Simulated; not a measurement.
Harmonic frequencies (cm⁻¹) at PBE0-D4/def2-TZVP from the program: 304, 304, 352, 553, 553, 772, 1095, 1237, 1237.

(1) Which molecule is it?
A. `FC(F)(Br)I`
B. `FC(F)(F)Br`
C. `FC(Br)Br`
D. `FC(F)(Cl)Br`

Answers

(1) B.

Wall times of runs on species here: PBE0-D4/def2-TZVP vibrational analysis (4 runs), 26 to 61 s each. They ran on 2 to 4 threads of Arm Neoverse V1 or Arm Neoverse V2 (where recorded). Some shared hosts; development build.
